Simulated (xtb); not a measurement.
Intended: C2H2N3, doublet, at a GFN2-xTB geometry, atoms displaced at random by about 0.06 Å a coordinate, GFN2-xTB run with xtb.

Here is a job for xtb.
```
$ xtb mol.xyz --gfn 2 --chrg 0 --uhf 1 --hess --json

# file mol.xyz
7

C      0.93053392     0.29739343    -0.17927461
N      0.07408935     1.09680878     0.02740022
C     -1.16629664     0.43623542     0.19257491
N     -0.66036187    -0.86511772    -0.03000888
N      0.58341274    -1.02147529    -0.25378639
H      2.09146365     0.56133833    -0.36464861
H     -1.95720414     0.75582550     0.39269103
```

Output, abridged:

```
   ID    Z sym.   atoms
    1    6 C      1, 3
    2    7 N      2, 4, 5
    3    1 H      6, 7

           -------------------------------------------------
          |                Calculation Setup                |
           -------------------------------------------------

           -------------------------------------------------
          |                 G F N 2 - x T B                 |
           -------------------------------------------------

          ...................................................
          :                      SETUP                      :
          :.................................................:
          :  # basis functions                  22          :
          :  # atomic orbitals                  22          :
          :  # shells                           12          :
          :  # electrons                        25          :
          :  max. iterations                   250          :
          :  Hamiltonian                  GFN2-xTB          :
          :  restarted?                      false          :
          :  GBSA solvation                  false          :
          :  PC potential                    false          :
          :  electronic temp.          300.0000000     K    :
          :  accuracy                    1.0000000          :
          :  -> integral cutoff          0.2500000E+02      :
          :  -> integral neglect         0.1000000E-07      :
          :  -> SCF convergence          0.1000000E-05 Eh   :
          :  -> wf. convergence          0.1000000E-03 e    :
          :  Broyden damping             0.4000000          :
          :  net charge                          0          :
          :  unpaired electrons                  1          :
          ...................................................

 iter      E             dE          RMSdq      gap      omega  full diag
   1    -14.0474446 -0.140474E+02  0.444E+00    4.20       0.0  T
   2    -14.0135795  0.338651E-01  0.593E+00    4.32       1.0  T
   3    -14.1119104 -0.983308E-01  0.200E+00    4.33       1.0  T
   4    -14.1010072  0.109031E-01  0.189E+00    4.39       1.0  T
   5    -14.0985217  0.248550E-02  0.170E+00    4.38       1.0  T
   6    -14.0968505  0.167128E-02  0.164E+00    4.25       1.0  T
   7    -14.1099115 -0.130611E-01  0.102E+00    4.32       1.0  T
   8    -14.1124607 -0.254916E-02  0.764E-01    4.32       1.0  T
   9    -14.1160028 -0.354208E-02  0.192E-01    4.32       1.0  T
[...]
         :: total energy             -13.880427220384 Eh    ::
[...]
   ------------------------------------------------------------------------
   ------------------------------------------------------------------------

   temp. (K)  partition function   enthalpy   heat capacity  entropy
                                   cal/mol     cal/K/mol   cal/K/mol   J/K/mol
 298.15  VIB   1.71                  743.196      6.986      3.564
         ROT  0.347E+05              888.752      2.981     23.755
         INT  0.594E+05             1631.948      9.967     27.319
         TR   0.543E+27             1481.254      4.968     38.553
         TOT                        3113.2020    14.9354    65.8727   275.6112

       T/K    H(0)-H(T)+PV         H(T)/Eh          T*S/Eh         G(T)/Eh
   ------------------------------------------------------------------------
    298.15    0.496120E-02    0.468675E-01    0.312982E-01    0.155693E-01
   ------------------------------------------------------------------------

         :::::::::::::::::::::::::::::::::::::::::::::::::::::
         ::                  THERMODYNAMIC                  ::
         :::::::::::::::::::::::::::::::::::::::::::::::::::::
         :: total free energy         -13.864857968843 Eh   ::
         ::.................................................::
         :: total energy              -13.880427220324 Eh   ::
         :: zero point energy           0.041906270977 Eh   ::
         :: G(RRHO) w/o ZPVE           -0.026337019497 Eh   ::
         :: G(RRHO) contrib.            0.015569251481 Eh   ::
         :::::::::::::::::::::::::::::::::::::::::::::::::::::
imag cut-off (cm-1) :    5.00
 found            2  significant imaginary frequencies
 writing imag mode distorted coords to xtbhess.xyz
 for further optimization.

           -------------------------------------------------
          | TOTAL ENERGY              -13.880427220324 Eh   |
          | TOTAL ENTHALPY            -13.833559746220 Eh   |
          | TOTAL FREE ENERGY         -13.864857968843 Eh   |
          | GRADIENT NORM               0.549951312536 Eh/α |
          | HOMO-LUMO GAP               4.317818395329 eV   |
           -------------------------------------------------
########################################################################
[WARNING] Runtime exception occurred
-1- hessian_numhess: Hessian on incompletely optimized geometry!
########################################################################

normal termination of xtb
```

### Question
Find the mistake and give the fix.

### Answer
--hess was run on a geometry that wasn't optimised. The run ends without an error, but with the wrong result: -13.88043 Eh against -13.97294 Eh for the correct input (58.05 kcal/mol). Signs: gap 4.32 eV in place of 5.26 eV; gradient norm 0.550 Eh/bohr in place of 0.001 Eh/bohr. Mend: use --ohess.
```diff
-$ xtb mol.xyz --gfn 2 --chrg 0 --uhf 1 --hess --json
+$ xtb mol.xyz --gfn 2 --chrg 0 --uhf 1 --ohess --json
```
